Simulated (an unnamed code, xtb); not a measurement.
## C6H13F: which of two isomers lies lower

We compare I, `CC(C)C(C)(C)F`, a singlet, with II, `CCCC(C)(C)F`, a singlet. Both are isolated molecules in the gas phase, relaxed with PBE0-D3(BJ)/def2-SVP, each in the lowest conformer that the search found.

Energies in hartree; the thermal terms are from GFN2-xTB frequencies at re-optimised GFN2-xTB minima (ideal gas, soft modes damped towards free rotors, one conformer each, 298.15 K, 1 atm) and include the zero-point energy:

```
                              I           II
E, CCSD(T)/def2-SVP  −335.148862  −335.148144
    E, MP2/def2-SVP  −335.033730  −335.032508
  E, MP2/def2-TZVPP  −335.666061  −335.664664
  zero-point energy     0.177955     0.178042
       H(298 K) − E     0.188057     0.188247
       G(298 K) − E     0.145203     0.144539
```

Problem. Correct the CCSD(T) difference for the basis set by the MP2 change, then work out ΔE, ΔE₀, ΔH and ΔG for I → II in kcal/mol (1 Eh = 627.51 kcal/mol) and the equilibrium ratio [II]/[I].

Solution. 1. Differences II − I: CCSD(T) +0.000718, MP2 in the small set +0.001222, MP2 in the large set +0.001397 Eh.
2. ΔE = +0.000718 + (+0.001397 − (+0.001222)) = +0.000893 Eh = +0.56 kcal/mol.
3. ΔE₀ = ΔE + ΔZPE = +0.000893 + (+0.000087) Eh = +0.61 kcal/mol.
4. ΔH = ΔE + (+0.000190) Eh = +0.68 kcal/mol.
5. ΔG = ΔE + (−0.000664) Eh = +0.14 kcal/mol, so ΔS = (ΔH − ΔG)/T = +7.5 J/(mol K).
6. kT = 0.9442 mEh, so K = [II]/[I] = exp(−ΔG/kT) = exp(−0.24) ≈ 0.78.

The two are too close for this level to say which is favoured. An error of 1 kcal/mol in ΔG would change K by a factor of 5.4. Mirror images and further conformers aren't counted.

As drawn, both hold the same kinds of bond in the same numbers. Structure I has 4 methyl groups, II 3.

Other levels gave ΔE = +0.1 (GFN2-xTB); −2.0 (HF/STO-3G, GFN2-xTB geometries); +0.4 (r2SCAN-D4/def2-SVP, GFN2-xTB geometries); +0.2 (PBE0-D3(BJ)/def2-SVP); −1.8 (HF/def2-SVP); +0.8 (MP2/def2-SVP); +0.5 (CCSD(T)/def2-SVP) kcal/mol. The correlated steps freeze 7 core orbitals. Programs: unnamed code, xtb 6.7.1.

Wall time of the runs with 20 atoms in the input: unnamed code (10 runs), 0.2 to 63 s each. They ran on 4 threads of Arm Neoverse V1. The hosts were shared, so the times are rough. The unnamed code was a development build.
